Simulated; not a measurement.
Reaction (substitution at a C–O bond): `FC(F)OC(F)(F)F` + silanol → `FC(F)O[SiH3]` + `OC(F)(F)F`

Isolated molecules relaxed with PBE0-D4/def2-TZVP; ΔE leaves out vibrations. CBS: MP2 limit from def2 TZ/QZ plus the TZ coupled-cluster correction, frozen cores. DFT in def2-TZVPP. B3LYP here is the variant with VWN-RPA as its local correlation; programs differ in this. One conformer a species, not always the lowest.

`FC(F)OC(F)(F)F`:

Cartesian coordinates in Å:
```
F 0.909 0.315 1.475
C 1.126 0.438 0.159
F 1.836 -0.626 -0.235
O -0.056 0.532 -0.546
C -1.100 -0.301 -0.261
F -0.719 -1.555 -0.059
F -1.767 0.105 0.813
F -1.915 -0.260 -1.299
H 1.686 1.351 -0.047
```

`O[SiH3]`:

Cartesian coordinates in Å:
```
O -0.718 0.670 -0.824
Si 0.237 -0.297 0.108
H -1.113 1.438 -0.412
H 1.408 0.445 0.651
H 0.701 -1.387 -0.781
H -0.516 -0.869 1.258
```

`FC(F)O[SiH3]`:

Cartesian coordinates in Å:
```
F 1.898 0.133 0.778
C 0.651 -0.218 1.171
F 0.058 0.924 1.605
O -0.037 -0.763 0.157
Si -0.684 0.059 -1.151
H 0.730 -0.914 2.010
H -0.981 -1.006 -2.131
H 0.294 1.030 -1.694
H -1.927 0.755 -0.745
```

`OC(F)(F)F`:

Z-matrix (Å, degrees):
```
C
F 1 1.340
F 1 1.319 2 108.6
O 1 1.341 2 112.3 3 -120.0
F 1 1.340 2 106.5 3 116.8
H 4 0.964 1 109.1 2 -59.9
```

```csv
level,ΔE (kJ/mol),difference from CCSD(T)/CBS
r2SCAN-D4,-31.7,0.1
B3LYP-D4,-34.4,-2.6
ωB97X-V,-32.1,-0.3
B2PLYP,-33.8,-2.0
PBE,-34.2,-2.4
r2SCAN,-32.0,-0.2
B3LYP,-35.1,-3.3
CCSD/def2-TZVPP,-32.0,-0.2
HF/CBS(def2),-34.7,-2.9
CCSD/CBS(def2),-32.5,-0.7
CCSD(T)/CBS,-31.8,0
```

Largest T1 diagnostic among the species: 0.012.

CCSD(T)/CBS has its own doubt, a few kJ/mol and more with outer-core shells, so smaller differences from it don't rank the levels.

Wall times of runs on species here (6 to 9 atoms): PBE0-D4/def2-TZVPP single point (4 runs), 1 to 8 s each on 2 to 4 threads; r2SCAN-D4/def2-TZVPP single point (4 runs), 2 to 9 s each on 2 to 4 threads; PBE0-D4/def2-TZVP relaxation (4 runs), 6 to 72 s each on 2 to 4 threads, plus one NVIDIA H100 GPU for one of the runs; PBE0-D4/def2-TZVP vibrational analysis (3 runs), 22 s to 3.5 min each on 2 to 4 threads. They ran on AMD EPYC 7R13 or Intel Xeon at 2.5 GHz (where recorded). Some hosts and some GPUs were shared with other jobs. The program was a development build.
